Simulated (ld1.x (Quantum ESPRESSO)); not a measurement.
thorium (Th), TM: configuration errors across variants

ld1.x (Quantum ESPRESSO) 7.5 input, shortened:

```
&input
   title='Th', zed=90., rel=2, dft='PBE', iswitch=3,
   config='[Rn] 5f0 6d2 7s1.5 7p0.5', rel_dist='average'
 /
 &inputp
   pseudotype=2, tm=.true., lloc=-2, rcloc=3.35,
   nlcc=.false.
 /
4
7S  1  0   1.50   0.00  3.45  3.45  0.0
6P  2  1   6.00   0.00  2.15  2.15  0.0
6D  3  2   2.00   0.00  2.75  2.75  0.0
5F  4  3   0.00   0.00  1.80  1.80  0.0
 &test
   configts(1)='5f0 6p6 6d2 7s1.5 7p0.5'
 /
```

Open shells are filled in proportion to 2j + 1 (rel_dist='average').

Occupied shells without a wave of their own: 7p. They enter only through the test configuration that unscreens the potential.

All-electron excitation energies from the reference (eV): (1) 5f0 6p6 6d2 7s2 7p0 -1.573; (2) 5f0 6p6 6d2 7s1 7p0 5.317; (3) 5f0 6p6 6d2 7s0 7p0 17.493; (4) 5f0 6p6 6d0 7s0 7p0 63.334; (5) 5f0 6p6 6d2 7s0 7p1 9.238; (6) 5f0 6p5 6d2 7s2 7p0 26.670.

For the base: The 7p level has no wave, so the channel is fitted at the deeper level alone: the likely source of the large errors.

On the changes marked as counting shells twice: ld1.x takes every shell without a wave as core, so the model core holds the marked electrons as well and exchange and correlation see them twice. This cancels in the reference configuration, but the file is broken for other ones, and its errors say nothing about a proper core correction.

Tests that are not counted but printed errors over 1 eV. “local potential the d channel”: 5f0 6p6 6d2 7s2 7p0 (pseudo-atom not self-consistent, printed error -593 eV); 5f0 6p6 6d3 7s1 7p0 (pseudo-atom not self-consistent, printed error -520 eV); 2 more.

3 further variants failed, have other tests or too few solved ones, and are left out.

A true bound ghost makes a file unfit for plane-wave use even where its test errors are small: the radial tests pick states by their node count and pass the ghost by.

The file “local potential the d channel” misses its own reference levels by 0.3 eV.

Errors AE − PS in meV (a dash: test not solved or not reliable):

```csv
change,(1),(2),(3),(4),(5),(6),bound ghosts
base,+52,+94,+138,+412,-100,+122,none
wave 6d (bound): rc 2.75 bohr becomes 6d (bound): rc 3.84 bohr,+52,+94,+138,+402,-100,+126,none
core correction a·sin(br)/r model core inside 0.84 bohr (7p counted twice),+49,+52,-7.0,+19,-122,+75,none
wave 5f (bound): rc 1.80 bohr becomes 5f (bound): rc 2.60 bohr,+52,+94,+138,+412,-100,+122,none
local potential all-electron potential smoothed inside 2.98 bohr (lloc = -2),+20,+39,+51,+246,-41,+424,s
wave 6p (bound): rc 2.15 bohr becomes 6p (bound): rc 2.64 bohr,+47,+85,+124,+386,-91,+87,none
local potential the d channel,–,–,-30,+116,+11,–,not determined
```

(1) Give the same row for: all radii scaled by about 0.77 (s 2.68, p 1.66, d 2.12, f 1.40 bohr); local potential all-electron potential smoothed inside 2.60 bohr (lloc = -2).

Results:

(1) -27, -59, -67, -85, +85, -274; bound ghosts: not determined.

Cost: 8 timed runs behind this took 3.2 to 8.5 s of wall time each (median 4.1 s), on one thread (processor not recorded).
